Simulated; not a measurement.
Nudged elastic band run: BH$_{5}$OSn

input.yaml

```yaml
crystal:
  periodic: [false, false, false]
  atoms:
    - { symbol: B, position_ang: [-1.127774, 0.63404, -1.144203] }
    - { symbol: Sn, position_ang: [0.556375, 0.158777, 0.308116] }
    - { symbol: O, position_ang: [0.188845, -1.645973, 1.032837] }
    - { symbol: H, position_ang: [-1.143917, 1.676658, -1.734389] }
    - { symbol: H, position_ang: [-2.009202, -0.151525, -1.334868] }
    - { symbol: H, position_ang: [0.635996, 1.234803, 1.64427] }
    - { symbol: H, position_ang: [2.105373, 0.101904, -0.43165] }
    - { symbol: H, position_ang: [0.794304, -2.008683, 1.659878] }
basis:
  gaussian: { orbitals: def2-SVP }
hamiltonian:
  xc: hf
neb:
  order_check: false
  images: 5
  f_tol: 0.05
  max_iterations: 60
  final_atoms:
    - { symbol: B, position_ang: [-1.12686262, 0.63190608, -1.144408] }
    - { symbol: Sn, position_ang: [0.56702563, 0.15247805, 0.29546102] }
    - { symbol: O, position_ang: [0.16230676, -1.6237011, 1.068399] }
    - { symbol: H, position_ang: [-2.10330324, -0.05743904, -1.1892647] }
    - { symbol: H, position_ang: [-1.05860623, 1.58608415, -1.8655093] }
    - { symbol: H, position_ang: [0.67773823, 1.26828363, 1.59657148] }
    - { symbol: H, position_ang: [2.11007041, 0.03663852, -0.44818435] }
    - { symbol: H, position_ang: [0.77163107, -1.99424928, 1.68692585] }
  initial_path:
    images:
      - { positions_ang: [[-1.127774, 0.63404, -1.144203], [0.556375, 0.158777, 0.308116], [0.188845, -1.645973, 1.032837], [-1.143917, 1.676658, -1.734389], [-2.009202, -0.151525, -1.334868], [0.635996, 1.234803, 1.64427], [2.105373, 0.101904, -0.43165], [0.794304, -2.008683, 1.659878]] }
      - { positions_ang: [[-1.12484839, 0.61650044, -1.1354282], [0.54235106, 0.20130543, 0.30770677], [0.20377424, -1.63897045, 0.93911088], [-1.18766204, 1.06529994, -1.8232959], [-1.95772545, 0.3880579, -1.21130168], [0.59917406, 1.18253916, 1.69890827], [2.11664572, 0.19468684, -0.34356818], [0.80829081, -2.00941826, 1.56785904]] }
      - { positions_ang: [[-1.12192279, 0.59896087, -1.1266534], [0.52832712, 0.24383386, 0.30729753], [0.21870347, -1.6319679, 0.84538476], [-1.23140709, 0.45394189, -1.91220281], [-1.9062489, 0.9276408, -1.08773535], [0.56235212, 1.13027531, 1.75354654], [2.12791845, 0.28746969, -0.25548635], [0.82227761, -2.01015352, 1.47584008]] }
      - { positions_ang: [[-1.11899718, 0.58142131, -1.1178786], [0.51430319, 0.28636229, 0.3068883], [0.23363271, -1.62496536, 0.75165864], [-1.27515213, -0.15741617, -2.00110971], [-1.85477235, 1.4672237, -0.96416903], [0.52553018, 1.07801147, 1.80818481], [2.13919117, 0.38025253, -0.16740453], [0.83626442, -2.01088878, 1.38382112]] }
      - { positions_ang: [[-1.121619, 0.59824957, -1.12672173], [0.53187734, 0.24173421, 0.30307921], [0.20985739, -1.62454394, 0.85723876], [-1.5512025, -0.12409046, -1.73049471], [-1.58938364, 1.50684385, -1.26461579], [0.57626619, 1.14143552, 1.73764703], [2.12948425, 0.26571453, -0.2609978], [0.81471997, -2.00534228, 1.48485603]] }
      - { positions_ang: [[-1.12424081, 0.61507783, -1.13556486], [0.54945148, 0.19710613, 0.29927011], [0.18608207, -1.62412252, 0.96281888], [-1.82725287, -0.09076475, -1.4598797], [-1.32399493, 1.546464, -1.56506255], [0.62700221, 1.20485958, 1.66710925], [2.11977733, 0.15117652, -0.35459108], [0.79317552, -1.99979578, 1.58589094]] }
      - { positions_ang: [[-1.12686262, 0.63190608, -1.144408], [0.56702563, 0.15247805, 0.29546102], [0.16230676, -1.6237011, 1.068399], [-2.10330324, -0.05743904, -1.1892647], [-1.05860623, 1.58608415, -1.8655093], [0.67773823, 1.26828363, 1.59657148], [2.11007041, 0.03663852, -0.44818435], [0.77163107, -1.99424928, 1.68692585]] }
```

Run as:

```bash
$ dft run input.yaml --threads 1 --pin off --max-ram 2048MiB --backend cpu --events-out ev --progress --plain --runs-dir out
```

Output, in part (warnings, iteration lines, the closing report on the highest movable image, with atoms numbered from 0):

```
NEB end point (image 0): max|allowed force component| = 1.114e-2 eV/Å (the criterion of neb.relax_end_points is 1.000e-2)
NEB end point (image 6): max|allowed force component| = 1.146e-2 eV/Å (the criterion of neb.relax_end_points is 1.000e-2)
NEB iter   1: max|band force component| = 2.748e1 eV/Å  barrier→ = 7.7018 eV  barrier← = 7.7012 eV  Δτ_max = 0.1960 Å  (247 SCF iters)
NEB iter   2: max|band force component| = 5.421e0 eV/Å  barrier→ = 1.4801 eV  barrier← = 1.4795 eV  Δτ_max = 0.2000 Å  (166 SCF iters)
NEB iter   3: max|band force component| = 3.182e0 eV/Å  barrier→ = 0.6389 eV  barrier← = 0.6384 eV  Δτ_max = 0.2000 Å  (166 SCF iters)
NEB iter   4: max|band force component| = 9.414e-1 eV/Å  barrier→ = 0.1580 eV  barrier← = 0.1575 eV  Δτ_max = 0.1543 Å  (165 SCF iters)
NEB iter   5: max|band force component| = 2.945e-1 eV/Å  barrier→ = 0.0290 eV  barrier← = 0.0284 eV  CI = image 2  Δτ_max = 0.0310 Å  (167 SCF iters)
NEB iter   6: max|band force component| = 1.054e-1 eV/Å  barrier→ = 0.0235 eV  barrier← = 0.0230 eV  CI = image 3  Δτ_max = 0.0290 Å  (165 SCF iters)
NEB iter   7: max|band force component| = 4.926e-2 eV/Å  barrier→ = 0.0225 eV  barrier← = 0.0220 eV  CI = image 3  Δτ_max = 0.0000 Å  (360 SCF iters)
Total energy: -8589.92583512 eV, -315.6739519799 hartree
Atom 0 at    -1.127706     0.613492    -1.135706 Å, force    -0.001753     0.008384    -0.011834 eV/Å
Atom 1 at     0.566350     0.211624     0.341662 Å, force     0.023336     0.036917    -0.010301 eV/Å
Atom 2 at     0.205417    -1.645737     0.924163 Å, force     0.008527    -0.045162     0.026721 eV/Å
Atom 3 at    -1.015841     0.293427    -2.283706 Å, force    -0.003301    -0.003703     0.003968 eV/Å
Atom 4 at    -2.147959     1.131710    -0.785079 Å, force     0.001533    -0.001195     0.007050 eV/Å
Atom 5 at     0.578479     1.201239     1.745543 Å, force    -0.006419    -0.006080    -0.007481 eV/Å
Atom 6 at     2.140993     0.241816    -0.345042 Å, force    -0.005459     0.001205     0.004876 eV/Å
Atom 7 at     0.800267    -2.047571     1.538156 Å, force    -0.016464     0.009633    -0.012999 eV/Å
Dipole moment:     0.122565     0.304869    -0.052260 e Å
```

The forces met the threshold. A vibrational analysis at the climbing image gives one clearly imaginary mode, 79i cm⁻¹: a first-order saddle point.

Final band (atoms are numbered from 1 in the order of the input):

```
image  path coordinate (Å)  energy (eV)  dihedral H5–B1–Sn2–O3 (°)
    0                 0.00        0.000                          0
    1                 0.73        0.006                         32
    2                 1.46        0.018                         62
    3                 2.19        0.022                         93
    4                 2.93        0.014                        126
    5                 3.67        0.003                        158
    6                 4.41        0.001                       -172
```

Time of the run: 69 s on 1 thread of Arm Neoverse V1 (shared host), peak memory 0.15 GiB.
